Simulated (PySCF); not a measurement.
## Radial density of Fm⁺ (fermium, charge +1)

UHF, [Rn] 5f12 7s1, one real determinant. Computed with PySCF 2.14 in cc-pVDZ-X2C (9s8p6d4f1g, 100 functions), with the spin-free X2C one-electron Hamiltonian (Gaussian nucleus).

```
r (bohr)  4πr²ρ (e/bohr)  4πr²(ρα − ρβ)
  0.0111           137.5         0.0004
  0.0187           136.9         0.0015
  0.0314           196.1         0.0046
  0.0529           171.7         0.0028
  0.0889           184.6         0.0865
   0.150           147.3         0.4393
   0.252           147.4         0.4782
   0.423           62.31         0.1489
   0.712           46.36         2.0607
    1.20           18.79         1.5008
    2.01           4.519         0.2825
    3.39          0.5389         0.3583
    5.70         0.08150         0.0805
    9.59       0.0006546         0.0006
```

Densities and radii are taken from the X2C orbitals without a picture-change correction, which distorts them close to the nucleus.

⟨L²⟩ = 24.04 against 30 for a pure H term, so this real determinant mixes terms. Spin-orbit coupling, absent here, splits the open shell strongly.
